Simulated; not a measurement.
Species: Ge+. Configuration: [Ar] 3d10 4s1.5 4p1.5 (fractional occupations, a model configuration). All-electron calculation, scalar-relativistic Kohn-Sham, r2SCAN, spin-polarised, spherical densities, finite nucleus; open shells are filled with parallel spins first; meta-GGA in the generalised Kohn-Sham scheme; Fermi nuclear charge, rms radius 4.0742 fm. Program: a radial shooting solver on a logarithmic mesh with Libxc functionals.

Local quantities along the radius. ELF = 1/(1 + alpha^2) is the electron localisation function; alpha = (tau - tau_W)/tau_unif compares the Pauli kinetic energy density with that of the uniform gas (summed over spins); s = |grad rho|/(2 (3 pi^2)^(1/3) rho^(4/3)) is the reduced gradient. tau is taken from the large components.

r (bohr)    ELF    alpha       s
0.003097  1.000  0.01927  0.4776
0.003549  1.000  0.01984  0.4700
0.004065  1.000  0.02058  0.4645
0.004658  1.000  0.02152  0.4610
0.005336  0.999  0.02271  0.4594
0.006114  0.999  0.02421  0.4598
0.007004  0.999  0.02610  0.4622
0.008025  0.999  0.02849  0.4666
0.009194  0.999  0.03155  0.4732
0.01053   0.999  0.03549  0.4822
0.01207   0.998  0.04066  0.4938
0.01383   0.998  0.04754  0.5083
0.01584   0.997  0.05688  0.5261
0.01815   0.995  0.06983  0.5476
0.02079   0.992  0.08824  0.5732
0.02382   0.987   0.1151  0.6032
0.02729   0.976   0.1554  0.6376
0.03127   0.955   0.2172  0.6755
0.03582   0.910   0.3137  0.7144
0.04104   0.823   0.4645  0.7483
0.04702   0.676   0.6924  0.7658
0.05387   0.498    1.004  0.7492
0.06172   0.356    1.343  0.6805
0.07071   0.292    1.556  0.5606
0.08101   0.308    1.500  0.4255
0.09281   0.400    1.225  0.3263
0.1063    0.545   0.9143  0.2897
0.1218    0.682   0.6831  0.3086
0.1396    0.768   0.5495  0.3641
0.1599    0.800   0.5006  0.4422
0.1832    0.776   0.5377  0.5336
0.2099    0.672   0.6985  0.6242
0.2405    0.471    1.060  0.6758
0.2755    0.282    1.597  0.6187
0.3156    0.225    1.856  0.4347
0.3616    0.309    1.495  0.2558
0.4143    0.502   0.9962  0.2051
0.4746    0.672   0.6989  0.2516
0.5438    0.755   0.5694  0.3387
0.623     0.774   0.5398  0.4423
0.7138    0.746   0.5834  0.5595
0.8177    0.667   0.7069  0.6926
0.9369    0.528   0.9446  0.8366
1.073     0.357    1.342  0.9656
1.23      0.228    1.840   1.024
1.409     0.188    2.077  0.9697
1.614     0.247    1.748  0.8623
1.849     0.408    1.205  0.8237
2.119     0.585   0.8420  0.8990
2.427     0.687   0.6755   1.080
2.781     0.699   0.6562   1.371
3.186     0.630   0.7671   1.814
3.65      0.478    1.045   2.497
4.182     0.275    1.626   3.585
4.791     0.109    2.859   5.390
5.489     0.031    5.579   8.544
6.289     0.007    12.20   14.43
7.205     0.001    30.64   26.23
8.255     0.000    90.68   51.88

On this mesh the ELF has minima near r = 0.071, 0.32, 1.4 bohr, which separate the shells, and maxima near 0.0018 (1.00), 0.16 (0.80), 0.62 (0.77), 2.8 (0.70).

Run time: the calculation behind this took 0.24 s (wall time) on one thread (processor not recorded).
